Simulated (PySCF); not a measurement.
C2H8N (SMILES C[NH2+]C), charge +1, singlet, at a GFN2-xTB geometry.

The PySCF input:
```python
from pyscf import gto, scf, dft

mol = gto.Mole()
mol.atom = '''
    C    -0.02333821   -0.27178422    1.23058526
    N     0.03459018    0.54534707    0.00080941
    C    -0.01095720   -0.26891545   -1.23138777
    H     0.81917921   -0.96023702    1.25829085
    H     0.01259112    0.36354745    2.11314052
    H    -0.94632669   -0.84824181    1.24954279
    H     0.89993071    1.10048027    0.00580798
    H     0.83180433   -0.95731169   -1.25222260
    H     0.03383921    0.36847078   -2.11205406
    H    -0.93370156   -0.84531649   -1.26097066
    H    -0.75367517    1.20537707   -0.00238562
'''
mol.basis = 'sto-3g'
mol.charge = 1
mol.verbose = 4
mol.build()

mf = dft.RKS(mol)
mf.xc = 'blyp'
mf.kernel()
```

Q: Predict the HOMO-LUMO gap from BLYP/STO-3G run with PySCF.

A: 14.15 eV

Q: What is the computed number of basis functions (BLYP/STO-3G)?

A: 23

Q: Predict the Mulliken (on the basis functions themselves) charges in atom order from BLYP/STO-3G.

A: C1 -0.14, N2 -0.27, C3 -0.14, H4 0.15, H5 0.15, H6 0.15, H7 0.33, H8 0.15, H9 0.15, H10 0.15, H11 0.33

Q: Predict the HOMO energy from BLYP/STO-3G.

A: -14.78 eV

Q: What nuclear repulsion energy does BLYP/STO-3G give?

A: 91.8044 Eh
